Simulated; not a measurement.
Input (wB97X-V/def2-TZVP):

Input:
```yaml
crystal:
  periodic: [false, false, false]
  atoms:
    - {symbol: Sb, position_ang: [-0.01602737, -0.01947852, 0.03811055]}
    - {symbol: H, position_ang: [-0.53320809, 1.26927154, -0.97307230]}
    - {symbol: H, position_ang: [1.35060378, -0.27586713, -0.97056559]}
basis:
  gaussian:
    orbitals: def2-TZVP
hamiltonian:
  xc: {name: wB97X-V}
magnetization: {spin_polarized: true, initial_magnetization: 1}
relax: {f_tol: 0.003, max_steps: 100}
```

End of the output:

```
these checks for a lower state are left out or cut short: starts, cluster_reference, orbital_swaps, neighbouring_geometries, increment
integrals: 0.02 GiB planned
524 factors; their error is unknown
integrals: 0.05 GiB planned
135 factors; integrals over basis functions are off by at most 8.5e-6 eV
mean field: 0.26 GiB planned
mean field -6568.68637762 eV, -241.3947719619 hartree, gradient 2.3e-5 eV, S^2 0.753619; 0 other end points of the search recorded, 0 dependent functions left out
the calculation of the forces begins
reference -6568.68637700 eV, -241.3947719391 hartree; 13, 12 occupied and 49, 50 virtual orbitals, 524 factors
relax step   2: F+E_penalty+E_count = -6568.68637762 eV  Δ(F+E_penalty+E_count) = -1.442e-3 eV  max|allowed force component| = 2.099e-1 eV/Å  Δτ_max = 0.0219 Å  (33 SCF iters, accepted)
these checks for a lower state are left out or cut short: starts, cluster_reference, orbital_swaps, neighbouring_geometries, increment
integrals: 0.02 GiB planned
524 factors; their error is unknown
integrals: 0.05 GiB planned
135 factors; integrals over basis functions are off by at most 8.6e-6 eV
mean field: 0.26 GiB planned
mean field evaluation 32: about -6568.6883 eV, gradient 2.4e-5 eV
mean field -6568.68825430 eV, -241.3948409286 hartree, gradient 2.4e-5 eV, S^2 0.753624; 0 other end points of the search recorded, 0 dependent functions left out
the calculation of the forces begins
reference -6568.68825368 eV, -241.3948409057 hartree; 13, 12 occupied and 49, 50 virtual orbitals, 524 factors
relax step   3: F+E_penalty+E_count = -6568.68825430 eV  Δ(F+E_penalty+E_count) = -1.877e-3 eV  max|allowed force component| = 7.940e-3 eV/Å  Δτ_max = 0.0118 Å  (35 SCF iters, accepted)
these checks for a lower state are left out or cut short: starts, cluster_reference, orbital_swaps, neighbouring_geometries, increment
integrals: 0.02 GiB planned
524 factors; their error is unknown
integrals: 0.05 GiB planned
135 factors; integrals over basis functions are off by at most 8.6e-6 eV
mean field: 0.26 GiB planned
mean field -6568.68826681 eV, -241.3948413886 hartree, gradient 2.3e-5 eV, S^2 0.753625; 0 other end points of the search recorded, 0 dependent functions left out
the calculation of the forces begins
reference -6568.68826619 eV, -241.3948413657 hartree; 13, 12 occupied and 49, 50 virtual orbitals, 524 factors
relax step   4: F+E_penalty+E_count = -6568.68826681 eV  Δ(F+E_penalty+E_count) = -1.252e-5 eV  max|allowed force component| = 1.393e-3 eV/Å  Δτ_max = 0.0019 Å  (35 SCF iters, accepted)
integrals: 0.02 GiB planned
524 factors; their error is unknown
integrals: 0.05 GiB planned
135 factors; integrals over basis functions are off by at most 8.6e-6 eV
mean field: 0.26 GiB planned
mean field evaluation 64: about -6568.6883 eV, gradient 3.6e-5 eV
mean field -6568.68826681 eV, -241.3948413886 hartree, gradient 2.3e-5 eV, S^2 0.753625; 1 other end points of the search recorded, 0 dependent functions left out
the calculation of the forces begins
reference -6568.68826619 eV, -241.3948413657 hartree; 13, 12 occupied and 49, 50 virtual orbitals, 524 factors
Total energy: -6568.68826619 eV, -241.3948413657 hartree
Atom 0 at    -0.012231    -0.014865     0.029084 Å, force     0.000220     0.000267    -0.000522 eV/Å
Atom 1 at    -0.531419     1.263941    -0.968554 Å, force     0.001173    -0.001186     0.000263 eV/Å
Atom 2 at     1.345019    -0.275150    -0.966057 Å, force    -0.001393     0.000919     0.000259 eV/Å
Dipole moment:    -0.017703    -0.021514     0.042094 e Å
```
